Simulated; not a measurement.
Removal energies from the seaborgium ion Sg9+, [Hg] 5f(5/2: 6, 7/2: 7) 6p(1/2: 2, 3/2: 2), by Delta-SCF beside the eigenvalue of the level emptied. Method: Dirac Kohn-Sham, PBE, spin-unpolarised, spherical densities, finite nucleus; Fermi nuclear charge, rms radius of each element as measured or else 0.836 A^(1/3) + 0.57 fm; computed with a radial shooting solver on a logarithmic mesh with Libxc functionals. Sub-shells are occupied by j as written (lower j first in brackets).

\begin{tabular}{lrrr}
removed from & final configuration & Delta-SCF (eV) & -eigenvalue (eV) \\ \hline
6p3/2 & [Hg] 5f(5/2: 6, 7/2: 7) 6p(1/2: 2, 3/2: 1) & 160.95 & 152.41 \\
5f7/2 & [Hg] 5f(5/2: 6, 7/2: 6) 6p(1/2: 2, 3/2: 2) & 167.24 & 155.38 \\
5f5/2 & [Hg] 5f(5/2: 5, 7/2: 7) 6p(1/2: 2, 3/2: 2) & 171.40 & 159.38 \\
6p1/2 & [Hg] 5f(5/2: 6, 7/2: 7) 6p(1/2: 1, 3/2: 2) & 192.53 & 182.84 \\
\end{tabular}

Timing: 5 timed runs behind this needed 0.38 to 0.4 s of wall time each (median 0.4 s), on one thread (processor not recorded).
